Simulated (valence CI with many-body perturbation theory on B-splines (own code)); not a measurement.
## Th XX: what the settings do

Computed by relativistic CI+MBPT: three valence electrons over a frozen Dirac-Fock core [Xe] 4f14, a basis of 6 s, 6 p, 5 d, 5 f, 1 g functions for each j, with the one-electron correlation potential Σ1, the two-electron term Σ2, the three-electron term Σ3, Breit, model QED; selected CI, second order for the rest, scaled by the run's own slope (own B-spline code, finite nucleus).

No measured spectrum was set against this ion. As an estimate, terms of the open shell hold to 2 to 4 % of their energy, and close levels can change places. Only levels of the ground parity were solved; by the run's estimate the other parity begins above the list, which can be wrong where configurations are misplaced.

The reference run has the lowest level (5d3/2^3) J=3/2 and an ionisation energy of 452.640 eV. Its largest variational space holds 2452 state functions.

Levels are named by their leading jj configuration (3d3/2^4 stands for four electrons in 3d with j = 3/2), which in mixed levels can hold well under half, so a name can repeat and another be missing. Letters in brackets count levels of one name in rising energy.

Changed runs:
A. logarithmic knot step 0.27 → 0.4
B. selection threshold (hartree) 2e-08 → 2e-07
C. scale of Σ1 1 → 0; scale of Σ2 1 → 0; three-electron term on → off
D. start configuration 5d3 → 5s3 (bad on purpose)

Excitation energies of the reference run in cm⁻¹, and shifts in cm⁻¹:

```csv
Level,Reference,A,B,C
(5d3/2^2 5d5/2) J=5/2 [a],56560,-3.7,+0.1,-1448
(5d3/2^2 5d5/2) J=3/2,67081,-4.7,0,-1188
(5d3/2^2 5d5/2) J=7/2,72903,-4.2,+0.2,-559
(5d3/2^2 5d5/2) J=9/2,74947,-4.3,+0.4,+163
(5d3/2^2 5d5/2) J=1/2,75326,-5.4,+0.2,-1020
(5d3/2^2 5d5/2) J=5/2 [b],108564,-4.8,0,-479
(5d3/2 5d5/2^2) J=7/2 [a],129408,-6.4,+0.3,-2493
(5d3/2 5d5/2^2) J=9/2,136342,-7.4,+0.6,-2040
(5d3/2 5d5/2^2) J=3/2 [a],143719,-6.4,0,-3041
(5d3/2 5d5/2^2) J=1/2,148159,-7.6,+0.8,-3176
(5d3/2 5d5/2^2) J=5/2 [a],152585,-7.6,0,-830
(5d3/2 5d5/2^2) J=11/2,152697,-8.3,0,-519
Ionisation energy (eV),452.640,-0.019,0,-3.245
```

Run D: It gave no result: a shell was given more electrons than it holds. The program said: "a valence shell holds more than 4l+2 electrons".

Timing: 4 of the runs behind this took 62 to 85 s of wall time each, on one thread of Arm Neoverse N1. The hosts were shared, so the times are rough.
